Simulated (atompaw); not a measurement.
**An all-electron radial function and its pseudo partner (Am)**

Columns: radius, all-electron u(r) and pseudo u(r) of the 6s shell (level -54.03 eV) of americium in the configuration [Xe] 4f14 5d10 5f6 6s2 6p6 6d1 7s2 7p0; PBE, scalar-relativistic, PAW (atompaw) scheme, atompaw 4.2.0.5.

| r (bohr) | all-electron | pseudo |
| --- | --- | --- |
| 0.115 | -0.2657 | 0.1798 |
| 0.231 | 0.3986 | 0.3551 |
| 0.346 | -0.0412 | 0.5173 |
| 0.462 | -0.5328 | 0.6639 |
| 0.577 | -0.5059 | 0.7881 |
| 0.692 | -0.1459 | 0.8881 |
| 0.808 | 0.2915 | 0.9621 |
| 0.923 | 0.6502 | 1.0080 |
| 1.038 | 0.8870 | 1.0270 |
| 1.154 | 1.0084 | 1.0203 |
| 1.269 | 1.0379 | 0.9904 |
| 1.385 | 1.0045 | 0.9404 |
| 1.500 | 0.9327 | 0.8751 |
| 1.615 | 0.8407 | 0.7985 |
| 1.731 | 0.7404 | 0.7143 |
| 1.846 | 0.6417 | 0.6282 |
| 1.962 | 0.5481 | 0.5428 |
| 2.077 | 0.4639 | 0.4626 |
| 2.192 | 0.3894 | 0.3895 |
| 2.308 | 0.3241 | 0.3242 |
| 2.423 | 0.2686 | 0.2686 |
| 2.538 | 0.2216 | 0.2216 |
| 2.654 | 0.1818 | 0.1818 |
| 2.769 | 0.1489 | 0.1489 |
| 2.885 | 0.1214 | 0.1214 |
| 3.000 | 0.0990 | 0.0990 |

(1) How many radial nodes do the two functions have?

(2) At about which radius was the pseudo-wave matched?

(3) Where does each function peak?

(4) Is the pseudo-wave norm-conserving?

Results:

(1) The all-electron 6s function has n − l − 1 = 5 (the table is too coarse to show those close to the nucleus); the pseudo-wave has 0, since the states of the same l below it are removed with the core.

(2) 2.50 bohr. The columns agree to 0.0005 from 2.19 bohr on; several derivatives are matched, so the curves merge somewhat inside the radius.

(3) Outermost all-electron maximum near 1.27 bohr, pseudo maximum near 1.04 bohr (to the table’s step).

(4) No, it belongs to a PAW set: the norm inside the radius is not constrained, and the difference is carried by the augmentation charge.

Time and hardware: the atompaw run behind this took 20 s (wall time) on one thread (processor not recorded).
